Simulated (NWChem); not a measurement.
Everything below was run with NWChem. System: C2H6O2Si, charge 0, spin multiplicity 1, at a geometry optimised with B3LYP/def2-SVP. The structure started from a generated list of species. Level: MP2/def2-TZVP, 9 core orbitals frozen.

Job file:

```
start mol
memory heap 200 mb stack 800 mb global 1000 mb
geometry units angstroms nocenter noautoz
  O      0.780387    -2.372803     0.000000
  C     -0.361102    -2.004157     0.000000
  C     -0.817345    -0.558269     0.000000
  O      0.258095     0.324305     0.000000
  Si     0.175806     1.993249     0.000000
  H     -1.222277    -2.729308     0.000000
  H     -1.479006    -0.431868     0.885981
  H     -1.479006    -0.431868    -0.885981
  H      1.576532     2.481008     0.000000
  H     -0.547344     2.484549     1.212485
  H     -0.547344     2.484549    -1.212485
  symmetry group Cs
end
basis spherical
  * library def2-tzvp
end
scf
  rhf
  nopen 0
  maxiter 100
  thresh 1e-7
  semidirect memsize 60000000 filesize 0
end
mp2
  freeze core 9
end
task mp2 energy
```

NWChem printed:

```
             Northwest Computational Chemistry Package (NWChem) 7.3.0
             --------------------------------------------------------

                                NWChem Input Module
                                -------------------

 Scaling coordinates for geometry "geometry" by  1.889725989
 (inverse scale =  0.529177249)

 Turning off AUTOSYM since
 SYMMETRY directive was detected!

                             Geometry "geometry" -> ""
                             -------------------------

 Output coordinates in angstroms (scale by  1.889725989 to convert to a.u.)

  No.       Tag          Charge          X              Y              Z
 ---- ---------------- ---------- -------------- -------------- --------------
    1 O                    8.0000     0.78038700    -2.37280300     0.00000000
    2 C                    6.0000    -0.36110200    -2.00415700     0.00000000
    3 C                    6.0000    -0.81734500    -0.55826900     0.00000000
    4 O                    8.0000     0.25809500     0.32430500     0.00000000
    5 Si                  14.0000     0.17580600     1.99324900     0.00000000
    6 H                    1.0000    -1.22227700    -2.72930800     0.00000000
    7 H                    1.0000    -1.47900600    -0.43186800     0.88598100
    8 H                    1.0000    -1.47900600    -0.43186800    -0.88598100
    9 H                    1.0000     1.57653200     2.48100800     0.00000000
   10 H                    1.0000    -0.54734400     2.48454900     1.21248500
   11 H                    1.0000    -0.54734400     2.48454900    -1.21248500

 Effective nuclear repulsion energy (a.u.)     220.5691649962

            Nuclear Dipole moment (a.u.)
            ----------------------------
        X                 Y               Z
 ---------------- ---------------- ----------------
     0.0000245664     0.0000151178     0.0000000000

      Symmetry information
      --------------------

 Group name             Cs
 Group number              2
 Group order               2
 No. of unique centers     9

      Symmetry unique atoms

     1    2    3    4    5    6    7    9   10


 Summary of "ao basis" -> "" (spherical)
 ------------------------------------------------------------------------------
       Tag                 Description            Shells   Functions and Types
 ---------------- ------------------------------  ------  ---------------------
 *                         def2-tzvp                  on all atoms

 Summary of "ao basis" -> "ao basis" (spherical)
 ------------------------------------------------------------------------------
       Tag                 Description            Shells   Functions and Types
 ---------------- ------------------------------  ------  ---------------------
 O                         def2-tzvp                11       31   5s3p2d1f
 C                         def2-tzvp                11       31   5s3p2d1f
 Si                        def2-tzvp                13       37   5s5p2d1f
 H                         def2-tzvp                 4        6   3s1p

                                 NWChem SCF Module
                                 -----------------

  ao basis        = "ao basis"
  functions       =   197
  atoms           =    11
  closed shells   =    24
  open shells     =     0
  charge          =   0.00
  wavefunction    = RHF
  use symmetry    = T
  symmetry adapt  = T

 Summary of "ao basis" -> "ao basis" (spherical)
 ------------------------------------------------------------------------------
[...]
    98     -1.009067   4 O  s                44     -0.876536   2 C  py
   142      0.725792   5 Si px              143     -0.636885   5 Si py
   182     -0.537516   9 H  s                66     -0.532101   3 C  s

 center of mass
 --------------
 x =   0.07684113 y =  -0.08108676 z =   0.00000000

 moments of inertia (a.u.)
 ------------------
        1020.392799540293          -6.043363647911           0.000000000000
          -6.043363647911         123.818416546572           0.000000000000
           0.000000000000           0.000000000000        1111.746981454661

  Mulliken analysis of the total density
  --------------------------------------

    Atom       Charge   Shell Charges
 -----------   ------   -------------------------------------------------------
    1 O    8     8.38   0.79  1.18  0.58  0.94  0.33  1.82  1.93  0.75  0.00  0.03  0.00
    2 C    6     5.78   0.86  1.12  0.52  0.57  0.12  1.16  1.07  0.16  0.05  0.14  0.02
    3 C    6     5.94   0.85  1.12  0.48  0.65  0.02  1.20  1.27  0.18  0.03  0.13  0.01
    4 O    8     8.48   0.79  1.18  0.54  0.96  0.27  1.87  2.13  0.70  0.00  0.03  0.00
    5 Si  14    13.53   2.00  0.58  1.39  0.79  0.36  4.12  1.73  0.52  1.28  0.26  0.19  0.24  0.06
    6 H    1     0.93   0.26  0.50  0.14  0.02
    7 H    1     0.90   0.26  0.49  0.12  0.02
    8 H    1     0.90   0.26  0.49  0.12  0.02
    9 H    1     1.04   0.24  0.56  0.23  0.01
   10 H    1     1.06   0.24  0.56  0.25  0.01
   11 H    1     1.06   0.24  0.56  0.25  0.01

       Multipole analysis of the density wrt the origin
       ------------------------------------------------

     L   x y z        total         open         nuclear
     -   - - -        -----         ----         -------
     0   0 0 0     -0.000000      0.000000     48.000000

     1   1 0 0     -1.406057      0.000000      0.000025
     1   0 1 0      0.549257      0.000000      0.000015
     1   0 0 1     -0.000000      0.000000      0.000000

     2   2 0 0    -28.738626      0.000000     69.927979
     2   1 1 0      5.158180      0.000000     13.023570
     2   1 0 1      0.000000      0.000000      0.000000
     2   0 2 0    -30.266001      0.000000    549.225735
     2   0 1 1      0.000000      0.000000      0.000000
     2   0 0 2    -28.124081      0.000000     16.106087

                   NWChem MP2 Semi-direct Energy/Gradient Module
                   ---------------------------------------------

  Basis functions       =    197
  Molecular orbitals    =    197
  Frozen core           =      9
  Frozen virtuals       =      0
  Active alpha occupied =     15
  Active beta occupied  =     15
  Active alpha virtual  =    173
  Active beta virtual   =    173
  Use MO symmetry       = T
  Use skeleton AO sym   = T

  AO/Fock/Back tols     =   1.0D-09  1.0D-09  1.0D-09

 GA uses MA = F    GA memory limited = T

 Available:
  local mem=  1.15D+08
 global mem=  1.31D+08
 local disk=  0.00D+00
  mp2_memr nvloc                   173
  nvloc new                   173
   1 passes of  15:        5242880                     208868                 158968547.
   1 passes of  15: M    114678525           G      130994382           F     109435645.
  mp2_memr nvloc                   173
  nvloc new                   173
   2 passes of   8:        5242880                     148342                  84814173.
   2 passes of   8: M    114678525           G      130994382           F     109435645.

 Semi-direct pass number   1 of   2  for RHF alpha+beta  at       87.0s
  vrange nnbf                 18010
  mp2_eaftype                   323  avail_ma_in_mb                   999
 EAF : mp2_eaftype filesize         323   42407086.
  mp2_eaf for mointskh                    323
Node 0 wrote    199.4 Mb in      0.1 s     Agg I/O rate:  1922.3 Mb/s
 Done moints_semi at      121.4s
  mp2_eaftype                   323  avail_ma_in_mb                   676
 EAF : mp2_eaftype filesize         323   42407086.
  mp2_eaf for kh                   323
 Done maket at      122.6s
 Semi-direct pass number   2 of   2  for RHF alpha+beta  at      122.6s
  vrange nnbf                 18010
  mp2_eaftype                   323  avail_ma_in_mb                   676
 EAF : mp2_eaftype filesize         323   42407086.
  mp2_eaf for mointskh                    323
Node 0 wrote    174.5 Mb in      0.1 s     Agg I/O rate:  1952.3 Mb/s
 Done moints_semi at      156.2s
  mp2_eaftype                   323  avail_ma_in_mb                   676
 EAF : mp2_eaftype filesize         323   42407086.
  mp2_eaf for kh                   323
 Done maket at      157.2s
 Done multipass loop at      157.2s

          -------------------------------------------
          SCF energy                -518.004859628935
          Correlation energy          -0.896101033449
          Singlet pairs               -0.578029086735
          Triplet pairs               -0.318071946714
          Total MP2 energy          -518.900960662383
          -------------------------------------------

          ---------------------------------------------------
                    Spin Component Scaled (SCS) MP2
          Same spin pairs                     -0.212047964476
          Same spin scaling factor             0.333333333333
          Opposite spin pairs                 -0.684053068973
          Opposite spin scaling fact.          1.200000000000
          SCS-MP2 correlation energy          -0.891546337592
          Total SCS-MP2 energy              -518.896405966527
          ---------------------------------------------------

 -----------------------
 Performance information
 -----------------------

 Timer overhead =  2.36D-07 seconds/call

               Nr. of calls         CPU time (s)                 Wall time (s)                GFlops
             ---------------    -------------------     ------------------------------   -------------------
Name         Min   Avg   Max    Min     Avg     Max     Min     Avg     Max   Mx/calls   Min     Max     Sum
mp2: moin     2     2     2    68.     68.     68.      68.     68.     68.     34.      0.0     0.0     0.0
mp2: make     2     2     2    2.2     2.2     2.2      2.2     2.2     2.2     1.1      0.0     0.0     0.0
mp2: tota     1     1     1    70.     70.     70.      70.     70.     70.     70.      0.0     0.0     0.0

 The average no. of pstat calls per process was 5.00D+00
 with a timing overhead of 1.18D-06s

 Task  times  cpu:      157.2s     wall:      157.2s

 Total times  cpu:      157.2s     wall:      157.2s
```
